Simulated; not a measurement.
The numbers below are computed, except where a source is named.
Species: No+. Configuration: [Rn] 5f14 7s1 (the NIST ground configuration). Level of theory: scalar-relativistic Kohn-Sham, LDA (Slater exchange, Perdew-Wang correlation), spin-polarised, spherical densities, finite nucleus; open shells are filled with parallel spins first (spin-orbit coupling, left out, can overturn this in heavy ions); Fermi nuclear charge, rms radius 5.9 fm (estimated from 0.836 A^(1/3) + 0.57 fm) (a radial shooting solver on a logarithmic mesh with Libxc functionals).

Normalised radial functions P(r) = r R(r), r in bohr:

r	6p up
0.001276	0.0048
0.001757	0.0079
0.002419	0.0128
0.003305	0.0205
0.004552	0.0327
0.006268	0.0512
0.008563	0.0767
0.01179	0.1106
0.01624	0.1479
0.02236	0.1747
0.03055	0.1658
0.04208	0.0902
0.05794	-0.0589
0.07916	-0.2086
0.109	-0.2150
0.1501	0.0242
0.2067	0.3072
0.2824	0.2228
0.389	-0.2540
0.5357	-0.4747
0.7318	-0.0084
1.008	0.6890
1.388	0.9373
1.911	0.6952
2.611	0.3353
3.596	0.0985
4.952	0.0157
6.765	0.0012
9.316	0.0000

6p up: eigenvalue -33.046 eV, 4 radial nodes at r = 0.0517, 0.147, 0.332, 0.734 bohr, <r> = 1.56 bohr, 90 % of the charge inside 2.29 bohr.

The run behind this took 0.49 s (wall time) on one thread of Arm Neoverse N1. The host was shared with other jobs.
